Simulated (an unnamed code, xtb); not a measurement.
One start, two levels: [HfCl3(OSiH3)]+ (intended: bonds 3 Cl–Hf, 1 Hf–O, 3 H–Si, 1 O–Si), every atom displaced at random, sigma 0.10 A.

```xyz
9

Hf    -0.2554     1.2358     0.8805
Cl    -0.9068     3.3344     0.2578
Cl     1.3293     1.2150     2.7276
Cl    -1.9319    -0.0497     1.7118
O      0.3922     0.3237    -0.7673
Si     0.3949    -1.2380    -1.0133
H      0.9397    -2.0199    -0.0893
H      1.0673    -1.1711    -2.4332
H     -1.0294    -1.6303    -1.2745
```
Charge +1, spin multiplicity 2.

With GFN2-xTB in xtb the first stationary point (minimum) lies 14.4 kcal/mol below the start; the intended bonds are there; point group C1.

Q: What does B3LYP (VWN5)/def2-TZVP with def2 ECPs, unrestricted (unnamed code) give from the same start?

A: The same bonds in a different shape: the first stationary point (minimum) lies 22.1 kcal/mol below the start; Hf–O–Si opens to nearly linear, whereas it stays bent with GFN2-xTB; point group Cs.
Distances (Å): Hf1–Cl2 2.317, Hf1–Cl3 2.348, Hf1–Cl4 2.317, Hf1–O5 2.010, O5–Si6 1.644, Si6–H7 1.475, Si6–H8 1.475, Si6–H9 1.549; angles (°): Cl2–Hf1–Cl3 112.9, Cl2–Hf1–Cl4 112.7, Cl2–Hf1–O5 108.7, Cl3–Hf1–Cl4 113.0, Cl3–Hf1–O5 100.0, Cl4–Hf1–O5 108.6, Hf1–O5–Si6 179.2, O5–Si6–H7 111.7, O5–Si6–H8 111.7, O5–Si6–H9 97.1, H7–Si6–H8 119.0, H7–Si6–H9 107.4, H8–Si6–H9 107.5. Spin–orbit coupling is left out, which matters for heavy atoms. The multiplicity was held at 2; other spin states were not compared, and one may lie lower.
GFN2-xTB: This xTB method has no spin polarisation; the multiplicity only sets the occupations.
B3LYP (VWN5): <S²> = 0.76. Bonds are judged by distance (1.2 times the sum of covalent radii, 1.32 for bridging hydrogen, 1.5 where pieces are held stiffly; atoms across a flat four-ring of two O, N, S or halogen bridges, and doubly bridged s-block atoms, are not joined). Where Hf–O–Si is bent, Hf and Si fall within this distance, but that is a contact across the oxygen, not a bond.
